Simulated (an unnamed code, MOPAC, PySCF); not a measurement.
Species: C2H2Cl2, net charge 0, singlet state. SMILES: Cl/C=C\Cl
Geometry from a B3LYP-D3(BJ)/def2-TZVP (unnamed code) optimisation:
```
C
C 1 1.3247
H 1 1.0801 2 120.58
H 2 1.0801 1 120.58 3 0.00
Cl 2 1.7206 4 114.38 1 180.00
Cl 1 1.7206 3 114.38 2 180.00
```
Charge 0, spin multiplicity 1.

Unscaled harmonic wavenumbers (cm⁻¹) in rising order, each level at the stationary point that it reaches from this structure (no distance between atoms moves by over 0.3 Å); the order of modes can differ between levels, and a negative number is imaginary. B3LYP-D3(BJ)/def2-TZVP (PySCF, at the structure above): 167, 423, 575, 710, 712, 850, 910, 1214, 1319, 1647, 3201, 3222.

AM1 (MOPAC): 164, 373, 591, 799, 802, 914, 919, 1188, 1264, 1806, 3148, 3162. Zero-point energy 21.6 against 21.4 kcal/mol; where all levels lie over 400 cm⁻¹, the wavenumbers are on average 1.036 times those of B3LYP-D3(BJ)/def2-TZVP.

HF/3-21G (unnamed code): 179, 446, 565, 668, 830, 842, 1120, 1315, 1420, 1846, 3432, 3460. Zero-point energy 23.0 against 21.4 kcal/mol; where all levels lie over 400 cm⁻¹, the wavenumbers are on average 1.073 times those of B3LYP-D3(BJ)/def2-TZVP.
